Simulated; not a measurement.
All-electron atom: Mc in [Rn] 5f14 6d10 7p5 (a chosen configuration; the ground configuration is not known).

Method: scalar-relativistic Kohn-Sham, BLYP, spin-unpolarised, spherical densities, point nucleus; computed with a radial shooting solver on a logarithmic mesh with Libxc functionals.

Energy parts (eV):
total: -1378489.76
kinetic: 1925081.33
electron-nucleus: -3766818.38
Hartree: 482940.49
exchange-correlation: -19693.20

Orbitals (lengths in bohr, moments of r in powers of bohr):
| orbital | occ. | eigenvalue (eV) | <1/r> | <r^2> | <r> | <r^4> |
|---|---|---|---|---|---|---|
| 1s | 2 | -209220.3 | 209.5 | 0.0001246 | 0.009175 | 5.027e-08 |
| 2s | 2 | -43232.13 | 49.11 | 0.001810 | 0.03870 | 5.998e-06 |
| 2p | 6 | -31414.07 | 32.56 | 0.001989 | 0.04013 | 8.054e-06 |
| 3s | 2 | -11659.67 | 17.17 | 0.01192 | 0.1017 | 0.0002169 |
| 3p | 6 | -8528.883 | 12.76 | 0.01491 | 0.1132 | 0.0003487 |
| 3d | 10 | -6813.390 | 11.41 | 0.01282 | 0.1048 | 0.0002847 |
| 4s | 2 | -3383.986 | 7.434 | 0.05328 | 0.2171 | 0.004046 |
| 4p | 6 | -2376.387 | 5.820 | 0.06979 | 0.2479 | 0.007023 |
| 4d | 10 | -1724.702 | 5.187 | 0.07542 | 0.2563 | 0.008572 |
| 4f | 14 | -1133.544 | 4.817 | 0.06769 | 0.2425 | 0.007652 |
| 5s | 2 | -910.1818 | 3.518 | 0.2035 | 0.4266 | 0.05727 |
| 5p | 6 | -573.5481 | 2.797 | 0.2810 | 0.5005 | 0.1106 |
| 5d | 10 | -333.6269 | 2.393 | 0.3579 | 0.5624 | 0.1861 |
| 5f | 14 | -115.9282 | 1.972 | 0.4976 | 0.6559 | 0.4017 |
| 6s | 2 | -183.7299 | 1.624 | 0.8142 | 0.8554 | 0.9203 |
| 6p | 6 | -89.9329 | 1.231 | 1.291 | 1.075 | 2.378 |
| 6d | 10 | -25.3254 | 0.8928 | 2.388 | 1.448 | 9.046 |
| 7s | 0 | -21.6313 | 0.6500 | 4.420 | 1.987 | 28.84 |
| 7p | 5 | -5.5655 | 0.4131 | 10.62 | 3.047 | 185.0 |

The highest occupied level is 7p at -5.566 eV. The configuration is held as typed, so some empty levels lie below it. The density falls to 0.001 e/bohr^3 at r = 5.05 bohr. Summed over all electrons, <r^2> = 101.5 bohr^2, which gives a Langevin (diamagnetic) susceptibility term of -80.4 x 10^-6 cm^3/mol.

Timing: the run behind this took 0.22 s on one thread of Arm Neoverse V2. The host was shared, so the time is rough.
